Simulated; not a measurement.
**Isomers**

Structures of C3H5Al, closed shell, relaxed at PBE0-D4/def2-TZVP (vibrations not checked; lower isomers may exist, and structures with a doubtful reference or unclear bonds are left out). Program: an electronic-structure code. Basis: def2-TZVPP. Cores are frozen in the correlated methods. B3LYP uses VWN-RPA correlation.

Problem. Rank them by CCSD(T) energy, lowest first, and give each one's height above the lowest. Links in brackets join atoms within 1.22 times the sum of their covalent radii (1.1 for two metals). (To be estimated.)
A.
C₃H₅Al ([CH3][C]1[CH][AlH]1)
```
9
angstrom
C 0.2119 0.8286 -1.1017
C -0.0643 0.0402 0.1239
C 0.2149 -1.2699 0.4059
Al -0.6320 -0.4516 1.8288
H 0.7160 0.2337 -1.8716
H -0.7175 1.2248 -1.5208
H 0.8362 1.6958 -0.8676
H 0.7086 -1.9841 -0.2546
H -1.2737 -0.3176 3.2578
```
B.
C₃H₅Al ([CH][C][AlH][CH3])
```
9
angstrom
C 1.5873 0.6335 -2.1600
C 1.0297 0.6164 -1.0849
Al 0.1482 0.5846 0.6121
C -1.1189 -0.8429 0.9786
H 2.0794 0.6504 -3.1063
H 0.4972 1.7373 1.6400
H -1.9546 -0.8031 0.2717
H -0.6490 -1.8224 0.8427
H -1.5308 -0.8001 1.9891
```
C.
C₃H₅Al ([CH2][C][CH][AlH2])
```
9
angstrom
C -0.1939 1.7233 -0.9634
C 0.0991 0.4754 -0.7349
C 0.3690 -0.7663 -0.4413
Al -0.0384 -1.3643 1.3531
H 0.5334 2.5086 -0.7901
H -1.1687 2.0076 -1.3435
H 0.8061 -1.3972 -1.2144
H 0.2665 -2.8643 1.7720
H -0.6731 -0.3228 2.3624
```

Solution. The calculation gives: B (0.00 kcal/mol), C (14.53 kcal/mol), A (17.78 kcal/mol). Heights count from the lowest.

Problem. Do PBE-D4, r2SCAN-D4, PBE0-D4, B3LYP-D4, wB97M-V, HF, MP2 give the same order? (A judgement: the text doesn't fix the answer.)

Solution. The calculation gives: All do.

T1 diagnostic: at most 0.013.

For scale, one of the runs: CCSD(T)/def2-TZVPP, 205 basis functions, launched by `dft run in.yaml --threads 2 --pin off --events-out ev --progress --plain --max-ram 4352MiB`. Hardware: 2 CPU threads of an Arm Neoverse V1, shared host. Wall time 61 s; peak host memory 2.6 GiB.
